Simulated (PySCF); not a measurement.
# ²⁹Si chemical shifts

[PySCF: geometry from PBE0-D3(BJ)/def2-SVP; NMR shieldings at PBE0/pcSseg-1/GIAO; a single conformation; non-relativistic; rapidly exchanging positions averaged; gas phase]

Shieldings were converted by a linear fit to measured shifts: ²⁹Si: δ = 279.39 − 0.832σ (rms 9.7 ppm, 87 shifts, 23.4 ppm with the 5 outliers that the fit left out vs TMS, solution or neat liquid). Occasional misses reach two or three times the rms, and more in compound classes unlike the fitted ones.

Question: Give the ²⁹Si shifts of `C[SiH2][SiH2][SiH2]Cl`, `[SiH3][SiH2][SiH2]CCl`, `[SiH3]C([SiH3])[SiH2]Cl`, `C[SiH2][Si@H]([SiH3])Cl`, `[SiH3][SiH]([SiH3])CCl`.

Answer: 
| compound | environment | δ (ppm) |
| --- | --- | --- |
| [CH3:1][SiH2:2][SiH2:3][SiH2:4][Cl:5] | Si4: silicon bonded to Cl, Si, 2 H | -26.1 |
| [CH3:1][SiH2:2][SiH2:3][SiH2:4][Cl:5] | Si2: silicon bonded to C, Si, 2 H | -72.9 |
| [CH3:1][SiH2:2][SiH2:3][SiH2:4][Cl:5] | Si3: silicon bonded to 2 Si, 2 H | -103.7 |
| [SiH3:1][SiH2:2][SiH2:3][CH2:4][Cl:5] | Si3: silicon bonded to C, Si, 2 H | -63.1 |
| [SiH3:1][SiH2:2][SiH2:3][CH2:4][Cl:5] | Si1: silicon bonded to Si, 3 H | -102.9 |
| [SiH3:1][SiH2:2][SiH2:3][CH2:4][Cl:5] | Si2: silicon bonded to 2 Si, 2 H | -111.7 |
| [SiH3:1][CH:2]([SiH3:3])[SiH2:4][Cl:5] | Si4: silicon bonded to C, Cl, 2 H | -18.1 |
| [SiH3:1][CH:2]([SiH3:3])[SiH2:4][Cl:5] | Si1/3: silicon bonded to C, 3 H (×2) | -70.5 |
| [CH3:1][SiH2:2][Si@H:3]([SiH3:4])[Cl:5] | Si3: silicon bonded to Cl, 2 Si, H | -22.7 |
| [CH3:1][SiH2:2][Si@H:3]([SiH3:4])[Cl:5] | Si2: silicon bonded to C, Si, 2 H | -66.2 |
| [CH3:1][SiH2:2][Si@H:3]([SiH3:4])[Cl:5] | Si4: silicon bonded to Si, 3 H | -98.2 |
| [SiH3:1][SiH:2]([SiH3:3])[CH2:4][Cl:5] | Si2: silicon bonded to C, 2 Si, H | -67.3 |
| [SiH3:1][SiH:2]([SiH3:3])[CH2:4][Cl:5] | Si1/3: silicon bonded to Si, 3 H (×2) | -102.1 |

Question: Match the shifts -23.2, -32.7, -41.6, -58.1 ppm to `[SiH3]C([SiH3])([SiH3])Cl`, `FCC1([SiH]2CCCCC2)CC1`, `N[SiH2][O][GeH3]`, `O[SiH](O)CCl`.

Answer: -23.2: FCC1([SiH]2CCCCC2)CC1 (silicon bonded to 3 C, H, in a 6-membered ring); -32.7: O[SiH](O)CCl (silicon bonded to C, 2 O, H); -41.6: N[SiH2][O][GeH3] (silicon bonded to N, O, 2 H); -58.1: [SiH3]C([SiH3])([SiH3])Cl (silicon bonded to C, 3 H).

Relativistic effects, spin–orbit coupling among them, are left out; they matter for the fourth-row atoms present and their neighbours.

Run times: 9 timed runs behind this (PBE0/pcSseg-1 NMR shielding; inputs of 10 to 28 atoms) took 8.7 to 59 s of wall time each (median 19 s), on 1 to 2 threads of various Arm Neoverse and Intel Xeon processors (where recorded). Some hosts were shared, so the times are rough.
